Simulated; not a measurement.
Reaction (formal exchange of groups at the Si–F bond): `B[Si](C)(F)S` + `O/C=C\Cl` → `B[SiH](C)S` + `O/C=C(/F)Cl`

Computed with an electronic-structure code on PBE0-D4/def2-TZVP structures; ΔE is electronic, products minus reactants. CCSD(T)/CBS is the MP2 limit (def2-TZVPP, def2-QZVPP) plus CCSD(T) − MP2 in def2-TZVPP, frozen cores. Double bonds are as drawn, so ΔE can hold a change between cis and trans. DFT in def2-TZVPP. One conformer a species, not always the lowest. Close contacts that the SMILES don't draw, and that count in the energies: S···B 2.10 Å in `B[Si](C)(F)S`.

| level | ΔE (kJ/mol) |
| --- | --- |
| PBE0-D4 | 258.8 |
| B2PLYP | 255.1 |
| PBE | 260.9 |
| CCSD/def2-TZVPP | 247.3 |

(1) What does CCSD(T)/CBS give? (An estimate is asked.)

Largest T1 diagnostic among the species: 0.012.

Results:

(1) Computed: +259.0 kJ/mol. The listed levels differ from it by -0.2, -3.9, 1.9, -11.7 kJ/mol.

In def2-TZVPP, CCSD(T) changes the Hartree–Fock value by +45.6 kJ/mol (the triples alone add +7.0 kJ/mol) and MP2 changes it by +63.2 kJ/mol. From PBE to PBE0 (25 % exact exchange), in def2-TZVPP and without D4, ΔE moves by −3.4 kJ/mol.

CCSD(T)/CBS has its own doubt, a few kJ/mol and more with outer-core shells, so smaller differences from it don't rank the levels.

Wall-clock times of runs on species here (7 to 11 atoms): PBE0-D4/def2-TZVPP single point (4 runs), 2.5 to 8.5 s each; CCSD(T)/def2-TZVPP single point (4 runs), 45 s to 13 min each. They ran on 2 to 4 threads of Arm Neoverse N1 or Arm Neoverse V1. The hosts were shared with other jobs. The program was a development build.
